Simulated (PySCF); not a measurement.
Ranking problems on computed properties.

Species are written as SMILES; each is one conformer at its optimised geometry, gas phase, non-relativistic unless stated; the electronic structure was computed with PySCF and density fitting.

The conformers computed, where there is a choice (atom-mapped SMILES and torsion angles):
- `[CH3:1][O:2]/[CH:3]=[P:4]/[c:5]1[cH:6][cH:7][n:8][cH:9][cH:10]1`: C1–O2–C3–P4 171°, C3–P4–C5–C6 138°
- `[CH3:1][C:2](=[O:3])[Si:4]1([C:5]#[N:6])[SiH2:7][CH2:8][SiH2:9]1`: C1–C2–Si4–C5 -5°
- `[Cl:1][CH:2]([Cl:3])[C:4]1([Cl:5])[CH2:6][CH2:7]1`: Cl1–C2–C4–Cl5 171°
- `[CH3:1]/[C:2]([C:3]#[N:4])=[N:5]/[SiH2:6][CH2:7][NH:8][CH:9]=[O:10]`: C2–N5–Si6–C7 -124°, N5–Si6–C7–N8 -168°, Si6–C7–N8–C9 -2°, C7–N8–C9–O10 0°
- `[CH:1]#[C:2][P@@:3](=[O:4])([CH2:5][C:6]#[N:7])[CH2:8][CH:9]=[CH2:10]`: C2–P3–C5–C6 57°, C2–P3–C8–C9 -173°, P3–C8–C9–C10 109°
- `[CH2:1]=[CH:2][c:3]1[p:4][cH:5][cH:6][n:7][c:8]1[O:9][CH3:10]`: C1–C2–C3–P4 0°, N7–C8–O9–C10 0°
- `[CH:1]#[C:2][CH2:3][C@@H:4]1[SiH2:5][SiH2:6][Si@H:7]1[NH2:8]`: C2–C3–C4–Si5 -179°, H–N8–Si7–Si6 175°, H–N8–Si7–Si6 38°
- `[CH3:1][CH2:2][Si@H:3]1[CH:4]=[CH:5][CH:6]=[C:7]1[CH2:8][F:9]`: C1–C2–Si3–C4 75°, C6–C7–C8–F9 -178°
- `[CH3:1][NH:2][N:3]([CH3:4])[CH2:5][C:6]([CH3:7])([CH3:8])[CH3:9]`: C1–N2–N3–C4 80°, N2–N3–C5–C6 90°, N3–C5–C6–C7 176°
- `[H]/[C:1]=[C:2](\[C:3]#[N:4])[C:5]1([Cl:6])[CH2:7][CH2:8][CH2:9]1`: C1–C2–C5–Cl6 -113°
- `[CH3:1][O:2][CH:3]([CH2:4][C:5]([F:6])([F:7])[F:8])[O:9][CH3:10]`: C1–O2–C3–C4 124°, O2–C3–C4–C5 -76°, C3–C4–C5–F6 63°, O2–C3–O9–C10 62°

(1) Rank by dipole moment, lowest first (PBE0/pcSseg-1 at GFN2-xTB geometries).
A. `CO/C=P/c1ccncc1`
B. `ClC(Cl)C1(Cl)CC1`
C. `N#C/C(C)=N\[SiH2]CNC=O`
D. `CC(=O)[Si]1(C#N)[SiH2]C[SiH2]1`

(2) By how much do the two ends of that ranking differ?

(3) Rank by HOMO–LUMO gap, highest first (PBE0/pcSseg-1 at GFN2-xTB geometries).
A. `C#C[P@@](=O)(CC#N)CC=C`
B. `C#CC[C@@H]1[SiH2][SiH2][Si@H]1N`
C. `CC(=O)[Si]1(C#N)[SiH2]C[SiH2]1`
D. `c1nccs1`
E. `C/C(C#N)=N/[SiH2]CNC=O`
F. `CNN(C)CC(C)(C)C`
G. `C=Cc1pccnc1OC`
H. `CC[Si@H]1C=CC=C1CF`

(4) By how much do the two ends of that ranking differ?

(5) Rank by smallest rotational constant, lowest first (GFN2-xTB).
A. `c1cscn1`
B. `C1C(CC1)(Cl)/C(=[C]/[H])C#N` [radical]
C. `C1C(Cl)(C(Cl)Cl)C1`
D. `C#C[P@@](=O)(CC#N)CC=C`
E. `C/C(C#N)=N/[SiH2]CNC=O`

(6) Give the two extremes of that set in cm⁻¹.

(7) Rank by HOMO energy, lowest first (PBE0/pcSseg-1 at GFN2-xTB geometries).
A. `c1(nccpc1C=C)OC`
B. `C/C(C#N)=N/[SiH2]CNC=O`
C. `COC(CC(F)(F)F)OC`
D. `C(C[C@H]1[Si@@H]([SiH2][SiH2]1)N)#C`
E. `CC[Si@H]1C=CC=C1CF`
F. `CNN(C)CC(C)(C)C`
G. `c1cscn1`

Results:

(1) B (1.91 D), D (2.23 D), A (3.73 D), C (5.90 D).

(2) By 3.99 D, between `C/C(C#N)=N/[SiH2]CNC=O` and `ClC(Cl)C1(Cl)CC1`.

(3) F (7.59 eV), A (6.95 eV), D (6.57 eV), B (6.00 eV), E (5.58 eV), C (5.31 eV), H (5.00 eV), G (4.33 eV).

(4) By 3.26 eV, between `CNN(C)CC(C)(C)C` and `C=Cc1pccnc1OC`.

(5) E (0.493 GHz), D (0.768 GHz), C (0.895 GHz), B (1.033 GHz), A (3.371 GHz).

(6) `C/C(C#N)=N/[SiH2]CNC=O`: 0.0164 cm⁻¹; `c1cscn1`: 0.1125 cm⁻¹.

(7) C (-7.82 eV), G (-7.44 eV), B (-7.17 eV), D (-6.99 eV), A (-6.58 eV), E (-6.48 eV), F (-6.23 eV).

Timing: 12 timed runs behind this (inputs of 8 to 27 atoms) needed 4.1 s to 4.1 min of wall time each (median 52 s), on one thread of various AMD EPYC, Arm Neoverse and Intel Xeon processors (where recorded). Some hosts were shared, so the times are rough.
